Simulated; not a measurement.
Results of a calculation; reference values are marked as such.
Isoelectronic series with 75 electrons, all held in the configuration [Xe] 4f14 5d7, which need not be the ground one along the series. Level of theory: Dirac Kohn-Sham, PBE, spin-unpolarised, spherical densities, finite nucleus; open shells are shared between the two j in proportion to 2j + 1; Fermi nuclear charge, rms radius of each element as measured or else 0.836 A^(1/3) + 0.57 fm (a radial shooting solver on a logarithmic mesh with Libxc functionals). Total energies (hartree) and orbital eigenvalues (Ry) (* marks an orbital that is empty in some or all of the ions):

| ion | E (hartree) | 6p1/2* | 6s1/2* | 5d5/2 | 5d3/2 | 5p3/2 |
|---|---|---|---|---|---|---|
| Rn11+ | -23577.2746 | -10.60347 | -11.91542 | -15.29909 | -15.69398 | -21.17695 |
| Pa16+ | -27207.7514 | -18.61889 | -20.39262 | -26.23749 | -26.89420 | -33.63974 |
| Cm21+ | -31189.0188 | -28.49694 | -30.74365 | -39.37599 | -40.38208 | -48.39249 |
| Md26+ | -35552.7571 | -40.27502 | -43.00956 | -54.65183 | -56.11176 | -65.39584 |
| Sg31+ | -40338.8097 | -54.03857 | -57.27406 | -72.03108 | -74.06806 | -84.63937 |
| Rg36+ | -45598.8883 | -69.91997 | -73.65988 | -91.49379 | -94.25164 | -106.1274 |
| Lv41+ | -51402.4839 | -88.10950 | -92.33410 | -113.0273 | -116.6723 | -129.8724 |

Run times: 7 timed runs behind this took 0.14 to 0.16 s of wall time each (median 0.15 s), on one thread (processor not recorded).
